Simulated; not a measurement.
Nudged elastic band run: C2H5Si2, charge +1

Input file:

```yaml
crystal:
  periodic: [false, false, false]
  atoms:
    - { symbol: Si, position_ang: [-0.834766, 1.348884, -0.9693] }
    - { symbol: C, position_ang: [0.046747, 0.097286, -0.16721] }
    - { symbol: Si, position_ang: [1.3785, -0.972282, -0.010509] }
    - { symbol: C, position_ang: [-0.054567, -0.825344, 1.109387] }
    - { symbol: H, position_ang: [-0.300616, 1.935901, -2.210123] }
    - { symbol: H, position_ang: [-2.118941, 1.863925, -0.458951] }
    - { symbol: H, position_ang: [2.662152, -1.506212, -0.497391] }
    - { symbol: H, position_ang: [-0.83537, -1.597894, 1.113553] }
    - { symbol: H, position_ang: [0.056873, -0.344263, 2.090533] }
total_charge: 1
basis:
  gaussian: { orbitals: def2-SVP }
hamiltonian:
  xc: cam_b3lyp
neb:
  order_check: false
  images: 5
  f_tol: 0.05
  max_iterations: 60
  final_atoms:
    - { symbol: Si, position_ang: [-1.02372483, 1.64044154, -1.24912631] }
    - { symbol: C, position_ang: [-0.10095887, 0.97511159, 0.10072417] }
    - { symbol: Si, position_ang: [0.23729708, -0.84782117, -0.67088968] }
    - { symbol: C, position_ang: [-0.13471952, -0.20326227, 1.033362] }
    - { symbol: H, position_ang: [0.83138379, 1.57836434, 0.14347213] }
    - { symbol: H, position_ang: [-0.93777017, -1.36654302, -1.39703013] }
    - { symbol: H, position_ang: [1.59913299, -1.0626141, -1.17772099] }
    - { symbol: H, position_ang: [-1.11910833, -0.49017968, 1.41976546] }
    - { symbol: H, position_ang: [0.64847986, -0.22349623, 1.79743234] }
  initial_path:
    images:
      - { positions_ang: [[-0.834766, 1.348884, -0.9693], [0.046747, 0.097286, -0.16721], [1.3785, -0.972282, -0.010509], [-0.054567, -0.825344, 1.109387], [-0.300616, 1.935901, -2.210123], [-2.118941, 1.863925, -0.458951], [2.662152, -1.506212, -0.497391], [-0.83537, -1.597894, 1.113553], [0.056873, -0.344263, 2.090533]] }
      - { positions_ang: [[-0.9092469, 1.40690646, -0.97698765], [0.02807723, 0.14698482, -0.21308996], [1.39073302, -0.93243178, -0.0733373], [-0.05489825, -0.7871709, 1.06144952], [-0.15401169, 1.63011173, -1.94899746], [-2.18375445, 1.89150153, -0.43741225], [2.66367315, -1.49158619, -0.51892918], [-0.83366088, -1.55506212, 1.06814569], [0.05310077, -0.30925256, 2.0391476]] }
      - { positions_ang: [[-0.9837278, 1.46492893, -0.9846753], [0.00940746, 0.19668364, -0.25896993], [1.40296605, -0.89258155, -0.13616561], [-0.05522951, -0.74899781, 1.01351204], [-0.00740738, 1.32432247, -1.68787191], [-2.2485679, 1.91907807, -0.4158735], [2.6651943, -1.47696038, -0.54046736], [-0.83195177, -1.51223024, 1.02273838], [0.04932855, -0.27424212, 1.98776219]] }
      - { positions_ang: [[-1.0582087, 1.52295139, -0.99236295], [-0.0092623, 0.24638246, -0.30484989], [1.41519907, -0.85273133, -0.19899391], [-0.05556076, -0.71082471, 0.96557457], [0.13919693, 1.0185332, -1.42674637], [-2.31338135, 1.9466546, -0.39433476], [2.66671546, -1.46233457, -0.56200554], [-0.83024265, -1.46939837, 0.97733107], [0.04555632, -0.23923168, 1.93637679]] }
      - { positions_ang: [[-1.04671408, 1.56211478, -1.07795074], [-0.03982782, 0.48929217, -0.16965854], [1.02256507, -0.85109461, -0.3562925], [-0.08194701, -0.54163723, 0.98817038], [0.36992588, 1.20514358, -0.9033402], [-1.85484429, 0.84225539, -0.72856655], [2.31085463, -1.32909442, -0.76724402], [-0.92653121, -1.14299214, 1.1248092], [0.24653083, -0.23398653, 1.89006198]] }
      - { positions_ang: [[-1.03521945, 1.60127816, -1.16353852], [-0.07039335, 0.73220188, -0.03446719], [0.62993107, -0.84945789, -0.51359109], [-0.10833327, -0.37244975, 1.01076619], [0.60065483, 1.39175396, -0.37993403], [-1.39630723, -0.26214381, -1.06279834], [1.95499381, -1.19585426, -0.97248251], [-1.02281977, -0.81658591, 1.27228733], [0.44750535, -0.22874138, 1.84374716]] }
      - { positions_ang: [[-1.02372483, 1.64044154, -1.24912631], [-0.10095887, 0.97511159, 0.10072417], [0.23729708, -0.84782117, -0.67088968], [-0.13471952, -0.20326227, 1.033362], [0.83138379, 1.57836434, 0.14347213], [-0.93777017, -1.36654302, -1.39703013], [1.59913299, -1.0626141, -1.17772099], [-1.11910833, -0.49017968, 1.41976546], [0.64847986, -0.22349623, 1.79743234]] }
```

Run as:

```bash
$ dft run input.yaml --threads 2 --pin off --max-ram 3072MiB --backend cpu --events-out ev --progress --plain --runs-dir out
```

Output, in part (warnings, iteration lines, the closing report on the highest movable image, with atoms numbered from 0; the dipole of an ion depends on the origin):

```
NEB end point (image 0): max|allowed force component| = 5.794e-3 eV/Å (the criterion of neb.relax_end_points is 1.000e-2)
NEB end point (image 6): max|allowed force component| = 4.679e-3 eV/Å (the criterion of neb.relax_end_points is 1.000e-2)
NEB iter   1: max|band force component| = 1.198e1 eV/Å  barrier→ = 6.5436 eV  barrier← = 8.0474 eV  Δτ_max = 0.1904 Å  (198 SCF iters)
NEB iter   2: max|band force component| = 5.020e0 eV/Å  barrier→ = 3.6236 eV  barrier← = 5.1273 eV  Δτ_max = 0.1840 Å  (169 SCF iters)
NEB iter   3: max|band force component| = 2.894e0 eV/Å  barrier→ = 3.4758 eV  barrier← = 4.9795 eV  Δτ_max = 0.1940 Å  (168 SCF iters)
NEB iter   4: max|band force component| = 2.731e0 eV/Å  barrier→ = 3.1954 eV  barrier← = 4.6991 eV  Δτ_max = 0.1977 Å  (162 SCF iters)
NEB iter   5: max|band force component| = 3.249e0 eV/Å  barrier→ = 2.7533 eV  barrier← = 4.2570 eV  Δτ_max = 0.2000 Å  (161 SCF iters)
NEB iter   6: max|band force component| = 3.100e0 eV/Å  barrier→ = 2.1030 eV  barrier← = 3.6067 eV  Δτ_max = 0.2000 Å  (159 SCF iters)
NEB iter   7: max|band force component| = 2.771e0 eV/Å  barrier→ = 2.3640 eV  barrier← = 3.8677 eV  Δτ_max = 0.2000 Å  (160 SCF iters)
NEB iter   8: max|band force component| = 1.793e0 eV/Å  barrier→ = 2.4794 eV  barrier← = 3.9831 eV  Δτ_max = 0.1970 Å  (158 SCF iters)
NEB iter   9: max|band force component| = 2.072e0 eV/Å  barrier→ = 2.5603 eV  barrier← = 4.0640 eV  Δτ_max = 0.1968 Å  (158 SCF iters)
NEB iter  10: max|band force component| = 7.744e-1 eV/Å  barrier→ = 2.4998 eV  barrier← = 4.0035 eV  Δτ_max = 0.2000 Å  (164 SCF iters)
NEB iter  11: max|band force component| = 9.919e-1 eV/Å  barrier→ = 2.1359 eV  barrier← = 3.6396 eV  Δτ_max = 0.1006 Å  (161 SCF iters)
NEB iter  12: max|band force component| = 8.795e-1 eV/Å  barrier→ = 1.9546 eV  barrier← = 3.4583 eV  Δτ_max = 0.1003 Å  (152 SCF iters)
NEB iter  13: max|band force component| = 9.374e-1 eV/Å  barrier→ = 1.9587 eV  barrier← = 3.4624 eV  Δτ_max = 0.1987 Å  (152 SCF iters)
NEB iter  14: max|band force component| = 2.541e0 eV/Å  barrier→ = 1.6164 eV  barrier← = 3.1201 eV  Δτ_max = 0.0985 Å  (154 SCF iters)
NEB iter  15: max|band force component| = 5.717e-1 eV/Å  barrier→ = 1.5057 eV  barrier← = 3.0094 eV  Δτ_max = 0.1656 Å  (149 SCF iters)
NEB iter  16: max|band force component| = 5.121e-1 eV/Å  barrier→ = 1.3357 eV  barrier← = 2.8394 eV  Δτ_max = 0.1509 Å  (158 SCF iters)
NEB iter  17: max|band force component| = 1.113e0 eV/Å  barrier→ = 1.2204 eV  barrier← = 2.7241 eV  CI = image 2  Δτ_max = 0.1980 Å  (151 SCF iters)
NEB iter  18: max|band force component| = 1.800e0 eV/Å  barrier→ = 1.5041 eV  barrier← = 3.0078 eV  CI = image 2  Δτ_max = 0.1984 Å  (154 SCF iters)
NEB iter  19: max|band force component| = 2.111e0 eV/Å  barrier→ = 1.8683 eV  barrier← = 3.3721 eV  CI = image 2  Δτ_max = 0.2000 Å  (162 SCF iters)
NEB iter  20: max|band force component| = 1.778e0 eV/Å  barrier→ = 2.3916 eV  barrier← = 3.8953 eV  CI = image 2  Δτ_max = 0.1962 Å  (155 SCF iters)
NEB iter  21: max|band force component| = 1.010e0 eV/Å  barrier→ = 2.5028 eV  barrier← = 4.0065 eV  CI = image 2  Δτ_max = 0.1756 Å  (157 SCF iters)
NEB iter  22: max|band force component| = 7.003e-1 eV/Å  barrier→ = 2.5357 eV  barrier← = 4.0394 eV  CI = image 2  Δτ_max = 0.0622 Å  (157 SCF iters)
NEB iter  23: max|band force component| = 4.920e-1 eV/Å  barrier→ = 2.5255 eV  barrier← = 4.0292 eV  CI = image 2  Δτ_max = 0.0455 Å  (147 SCF iters)
NEB iter  24: max|band force component| = 2.703e-1 eV/Å  barrier→ = 2.5057 eV  barrier← = 4.0094 eV  CI = image 2  Δτ_max = 0.0383 Å  (133 SCF iters)
NEB iter  25: max|band force component| = 1.470e-1 eV/Å  barrier→ = 2.5004 eV  barrier← = 4.0041 eV  CI = image 2  Δτ_max = 0.0432 Å  (147 SCF iters)
NEB iter  26: max|band force component| = 1.096e-1 eV/Å  barrier→ = 2.4965 eV  barrier← = 4.0002 eV  CI = image 2  Δτ_max = 0.1977 Å  (144 SCF iters)
NEB iter  27: max|band force component| = 4.109e-1 eV/Å  barrier→ = 2.4945 eV  barrier← = 3.9982 eV  CI = image 2  Δτ_max = 0.0998 Å  (148 SCF iters)
NEB iter  28: max|band force component| = 1.404e-1 eV/Å  barrier→ = 2.4931 eV  barrier← = 3.9968 eV  CI = image 2  Δτ_max = 0.2000 Å  (150 SCF iters)
NEB iter  29: max|band force component| = 2.588e-1 eV/Å  barrier→ = 2.4921 eV  barrier← = 3.9958 eV  CI = image 2  Δτ_max = 0.0988 Å  (149 SCF iters)
NEB iter  30: max|band force component| = 6.540e-2 eV/Å  barrier→ = 2.4920 eV  barrier← = 3.9957 eV  CI = image 2  Δτ_max = 0.0395 Å  (151 SCF iters)
NEB iter  31: max|band force component| = 4.033e-2 eV/Å  barrier→ = 2.4919 eV  barrier← = 3.9956 eV  CI = image 2  Δτ_max = 0.0000 Å  (286 SCF iters)
Total energy: -17889.29695280 eV, -657.4195372143 hartree
Atom 0 at    -1.005621     1.250840    -1.398932 Å, force    -0.004559    -0.000943    -0.002621 eV/Å
Atom 1 at    -0.047006     0.241224    -0.262355 Å, force     0.004294    -0.000102     0.002862 eV/Å
Atom 2 at     1.287539    -0.910366    -0.195781 Å, force     0.003896     0.000717    -0.002227 eV/Å
Atom 3 at    -0.020832    -0.630712     1.037021 Å, force    -0.006144    -0.005808    -0.000668 eV/Å
Atom 4 at     0.374720     1.706144    -0.763842 Å, force     0.001056     0.001965     0.000605 eV/Å
Atom 5 at    -2.323945     1.446900    -0.716218 Å, force    -0.000194     0.001276     0.000289 eV/Å
Atom 6 at     2.318736    -1.714009    -0.882615 Å, force    -0.000257    -0.000637     0.001021 eV/Å
Atom 7 at    -0.866089    -1.306615     1.239237 Å, force     0.000588     0.002214     0.000707 eV/Å
Atom 8 at     0.282510    -0.083406     1.943473 Å, force     0.001319     0.001317     0.000031 eV/Å
Dipole moment:     0.460926    -0.415495     0.092505 e Å
```

The run converged. Neighbouring images differ by up to 2.1 eV, so the band resolves the path poorly. A vibrational analysis at the climbing image gives one clearly imaginary mode, 1321i cm⁻¹: a first-order saddle point. The orbitals stay closed-shell, which can raise the energy where a bond breaks towards radicals; this wasn't checked here.

Final band (atoms are numbered from 1 in the order of the input):

| image | path coordinate (Å) | energy (kcal/mol) | Si1–H5 (Å) | Si1–H6 (Å) | C2–H5 (Å) |
| --- | --- | --- | --- | --- | --- |
| 0 | 0.00 | 0.0 | 1.47 | 1.47 | 2.77 |
| 1 | 1.13 | 8.5 | 1.45 | 1.47 | 2.52 |
| 2 | 2.26 | 57.5 | 1.59 | 1.50 | 1.60 |
| 3 | 3.46 | 19.5 | 2.41 | 1.52 | 1.11 |
| 4 | 4.66 | 15.3 | 2.55 | 1.53 | 1.10 |
| 5 | 5.86 | -8.2 | 2.57 | 1.72 | 1.09 |
| 6 | 7.06 | -34.7 | 2.32 | 3.01 | 1.11 |

The run took 4.3 min on 2 threads of Arm Neoverse V2, on a shared host, peak memory 0.21 GiB.
